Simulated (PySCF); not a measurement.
Re (SMILES [Re]), sextet (core potentials on Re). From the default starting guess, the SCF converges here on a non-spherical excited state of 5d6 6s1 type, not on the spherical 5d5 6s2 ground state.

PySCF was given this input:
```python
from pyscf import gto, scf, dft

mol = gto.M(
    atom='''
Re    0.000000    0.000000    0.000000
''',
    basis='lanl2dz',
    ecp={'Re': 'lanl2dz'},
    charge=0,
    spin=5,
    verbose=3,
)

mf = dft.UKS(mol)
mf.xc = 'pbe0'
mf = mf.density_fit(auxbasis='def2-universal-jkfit')
mf.kernel()
```

Task: Estimate the total energy that DF-PBE0/LANL2DZ (PySCF) returns for this input.

Result: -78.8857 Eh

Task: What HOMO energy does DF-PBE0/LANL2DZ give?

Result: -3.47 eV

Task: Estimate the number of basis functions that DF-PBE0/LANL2DZ returns for this input.

Result: 22

The total energy and HOMO energy belong to this excited state, not to the ground state of the atom.
